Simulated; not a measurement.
Reactions of C2H4BFO, SMILES `OC1CB1F`.

Gas-phase electronic energies from the program, PBE0-D4/def2-TZVP geometries. CCSD(T)/CBS adds triple-zeta CCSD(T) − MP2 to the extrapolated MP2 energy (def2 sets, frozen cores). This one scheme is used for every species, atoms too. Functionals use def2-TZVPP. No spin–orbit coupling; open shells (•) take unrestricted orbitals. Spin–orbit coupling would lower the free atoms: a little for B, C, F, O. One conformer a species, not always the lowest. Close contacts that the SMILES don't draw, and that count in the energies: Cl···B 2.18 Å in `B[SiH](N)Cl`.

```json
{"reaction": "`OC1CB1F` → `CB(F)C=O`", "B97M-V (kcal/mol)": "-31.7", "ωB97M-V (kcal/mol)": "-31.8", "ωB97X-V (kcal/mol)": "-31.9", "CCSD(T)/CBS(def2) (kcal/mol)": "-33.2"}
{"reaction": "`OC1CB1F` → `CC1(F)BO1`", "B97M-V (kcal/mol)": "-1.4", "ωB97M-V (kcal/mol)": "-2.1", "ωB97X-V (kcal/mol)": "-3.0", "CCSD(T)/CBS(def2) (kcal/mol)": "-2.0"}
{"reaction": "`OC1CB1F` → `C=C(O)BF`", "B97M-V (kcal/mol)": "-24.9", "ωB97M-V (kcal/mol)": "-25.4", "ωB97X-V (kcal/mol)": "-24.4", "CCSD(T)/CBS(def2) (kcal/mol)": "-27.8"}
{"reaction": "`OC1CB1F` → `OC1(F)BC1`", "B97M-V (kcal/mol)": "42.9", "ωB97M-V (kcal/mol)": "42.1", "ωB97X-V (kcal/mol)": "41.0", "CCSD(T)/CBS(def2) (kcal/mol)": "43.4"}
{"reaction": "`OC1CB1F` → B• + 2 C• + F• + 4 H• + O•", "B97M-V (kcal/mol)": "881.6", "ωB97M-V (kcal/mol)": "882.0", "ωB97X-V (kcal/mol)": "878.9", "CCSD(T)/CBS(def2) (kcal/mol)": "874.2"}
{"reaction": "`OC1CB1F` → `C=C(F)BO`", "B97M-V (kcal/mol)": "-23.5", "ωB97M-V (kcal/mol)": "-24.5", "ωB97X-V (kcal/mol)": "-23.3", "CCSD(T)/CBS(def2) (kcal/mol)": "-26.2"}
{"reaction": "`OC1CB1F` + HCl → `FB1CC1Cl` + H₂O", "B97M-V (kcal/mol)": "-6.5", "ωB97M-V (kcal/mol)": "-6.8", "ωB97X-V (kcal/mol)": "-6.3", "CCSD(T)/CBS(def2) (kcal/mol)": "-8.4"}
{"reaction": "`OC1CB1F` → `B/C=C(/O)F`", "B97M-V (kcal/mol)": "12.2", "ωB97M-V (kcal/mol)": "13.0", "ωB97X-V (kcal/mol)": "13.4", "CCSD(T)/CBS(def2) (kcal/mol)": "13.7"}
{"reaction": "`OC1CB1F` + `B[SiH](N)Cl` → `OC1BC1` + `N[SiH](Cl)BF`", "B97M-V (kcal/mol)": "-2.8", "ωB97M-V (kcal/mol)": "-4.1", "ωB97X-V (kcal/mol)": "-6.0", "CCSD(T)/CBS(def2) (kcal/mol)": "-5.7"}
{"reaction": "`OC1CB1F` + H₂ → `FB1CC1` + H₂O", "B97M-V (kcal/mol)": "-29.0", "ωB97M-V (kcal/mol)": "-28.4", "ωB97X-V (kcal/mol)": "-27.7", "CCSD(T)/CBS(def2) (kcal/mol)": "-30.0"}
```

Largest T1 diagnostic: 0.015, for `CC1(F)BO1`.

Wall-clock times of runs on species here (2 to 9 atoms): PBE0-D4/def2-TZVPP single point (15 runs), 0.05 to 11 s each; wB97X-V/def2-TZVPP single point (15 runs), 0.15 to 30 s each; B97M-V/def2-TZVPP single point (15 runs), 0.15 to 25 s each; PBE0-D4/def2-TZVP relaxation (15 runs), 0.15 s to 2.1 min each; CCSD(T)/def2-TZVPP single point (15 runs), 0.1 s to 4.5 min each; PBE0-D4/def2-TZVP vibrational analysis (15 runs), 0.15 s to 5.3 min each. They ran on 2 to 4 threads of various AMD EPYC, Arm Neoverse and Intel Xeon processors (where recorded). Some hosts were shared with other jobs. The program was a development build.
